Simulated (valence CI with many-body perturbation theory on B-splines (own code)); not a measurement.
# Hyperfine factors and g values of Mt44+

Computed by configuration interaction combined with many-body perturbation theory (CI+MBPT): five valence electrons over a frozen Dirac-Fock core [Kr] 4d10 4f14, radial functions for each j: 11 s, 11 p, 10 d, 8 f, 5 g, 2 h, with the one-electron correlation potential Σ1 (screened to all orders), the two-electron term Σ2, the three-electron term Σ3, Breit, model QED; selected single and double excitations, second order for the rest, scaled by the run's own slope (own B-spline code, finite nucleus).

No measured spectrum was set against this ion. As an estimate, large intervals hold to a few tenths of a per cent, small ones and those within an open d or f shell to about a per cent. The list stops below the first excitations out of the core. The start configuration was taken from a lighter ion of the sequence.

A/g_I is the dipole constant over the nuclear g factor μ/I (μ in nuclear magnetons, uniformly magnetised nucleus), B/Q the quadrupole constant per barn. Both hold the static response of the core; the bare values leave it out. Large factors of s and p1/2 electrons are usually good to 5 to 10 %; those of open d and f shells near neutrality can be off by tens of per cent, and small factors of p3/2, d and f electrons come from cancelling terms and can be off by a factor of two or in sign, in half-filled shells by more. B is blank for J = 1/2, where it vanishes, and for nearly pure S terms. Energies count from the lowest level.

Levels are named by their leading jj configuration (3d3/2^4 stands for four electrons in 3d with j = 3/2), which in mixed levels can hold well under half, so a name can repeat and another be missing.

```tsv
Level	E (eV)	g	A/g_I (MHz)	A/g_I bare	B/Q (MHz/b)	B/Q bare
(5s^2 5p1/2^2 5p3/2) J=3/2	0.00	1.340	68200	63000	168000	161000
(5s^2 5p1/2^2 5d3/2) J=3/2	159.72	0.789	37000	35000	31400	28600
(5s^2 5p1/2^2 5d5/2) J=5/2	203.50	1.200	12800	12100	20700	17700
(5s^2 5p1/2 5p3/2^2) J=3/2	216.97	1.463	-309000	-302000	11100	10700
(5s^2 5p1/2 5p3/2^2) J=5/2	221.19	1.195	447000	430000	229	269
(5s^2 5p1/2 5p3/2^2) J=1/2	227.05	0.659	1960000	1900000		
(5s 5p1/2^2 5p3/2^2) J=5/2	322.84	1.468	1010000	969000	30300	29200
(5s 5p1/2^2 5p3/2^2) J=1/2	335.43	2.034	4720000	4560000		
(5s 5p1/2^2 5p3/2^2) J=3/2	336.31	1.187	-849000	-823000	-22200	-21400
```

Cost: the run behind this took 80 s (wall time) on one thread of Intel Xeon 6975P-C (Granite Rapids). The host was shared with other jobs, which can slow a run.
